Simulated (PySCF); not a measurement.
Delta-SCF ions had no search for a lower state. Excitations are Tamm–Dancoff values on a coarser integration grid. The basis has no diffuse functions, so Rydberg states are missing or too high.

Cartesian coordinates (Å):
```xyz
18

Cl     4.4204     0.0058     0.0793
C      2.7064     0.0036     0.0486
C      1.9167    -1.1546    -0.0036
C      0.5758    -0.7449    -0.0142
C     -0.5298    -1.5910    -0.0617
C     -1.8859    -1.2655    -0.0753
C     -2.4819    -0.0033    -0.0445
C     -1.8907     1.2605     0.0076
C     -0.5359     1.5896     0.0426
C      0.5729     0.7465     0.0348
C      1.9123     1.1596     0.0723
H      2.2820    -2.1793    -0.0307
H     -0.2953    -2.6604    -0.0927
H     -2.5753    -2.1135    -0.1155
H     -3.5764    -0.0047    -0.0642
H     -2.5834     2.1067     0.0229
H     -0.3055     2.6597     0.0819
H      2.2737     2.1853     0.1125
```
Charge 0, spin multiplicity 1.

Task: Give the S1 oscillator strength, HOMO, T1 excitation (TDA), S1 excitation (TDA) and vertical ionisation energy (Delta-SCF) at the level M06-2X/def2-TZVP // PBE0-D3(BJ)/def2-SVP run with PySCF.

Result: 
| Item | Result |
|---|---|
| S1 oscillator strength | 0.013 |
| HOMO | -6.97 eV |
| T1 excitation (TDA) | 2.21 eV |
| S1 excitation (TDA) | 2.64 eV |
| vertical ionisation energy (Delta-SCF) | 7.77 eV |
